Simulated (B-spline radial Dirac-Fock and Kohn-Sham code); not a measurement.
## Elastic and transport cross sections of curium for electrons

Level of theory: relativistic (Dirac) partial waves in the static field of the Dirac-Fock atom with Furness-McCarthy exchange, without polarisation or absorption potentials; a radial atomic solver. σ_tr1 and σ_tr2 weight the cross section with 1 − P₁ and 1 − P₂ of cos θ; "backward" is the share scattered beyond 90°.

```
energy (eV)  σ (a₀²)  σ_tr1 (a₀²)  σ_tr2 (a₀²)  σ/σ_tr1  backward (%)
      33000     2.16       0.0376       0.0689     57.5          0.44
      35100     2.08       0.0343       0.0635     60.7          0.41
      39200     1.95       0.0292       0.0547     66.8          0.36
      48100     1.72       0.0216       0.0415     79.8          0.29
      50000     1.68       0.0204       0.0394     82.6          0.28
     100000     1.12      0.00730       0.0152      153          0.13
     103000     1.10      0.00698       0.0146      157          0.12
     106000     1.08      0.00669       0.0140      162          0.12
     126000    0.983      0.00518       0.0110      190         0.097
     138000    0.936      0.00453      0.00972      206         0.087
     142000        ?            ?            ?        ?             ?
     146000    0.908      0.00417      0.00899      218         0.081
     158000    0.871      0.00371      0.00806      235         0.074
     200000    0.775      0.00262      0.00581      295         0.055
     300000    0.648      0.00145      0.00332      447         0.032
```

Problem. Fill in the row for 142 keV.

Solution. σ = 0.921 a₀², σ_tr1 = 0.00434 a₀², σ_tr2 = 0.00934 a₀², σ/σ_tr1 = 212, backward 0.084 %. The ratio σ/σ_tr1 is roughly the number of elastic collisions that randomise the direction.

Values without a named source are computed, but for edge energies of neutral atoms, which are taken from tables.
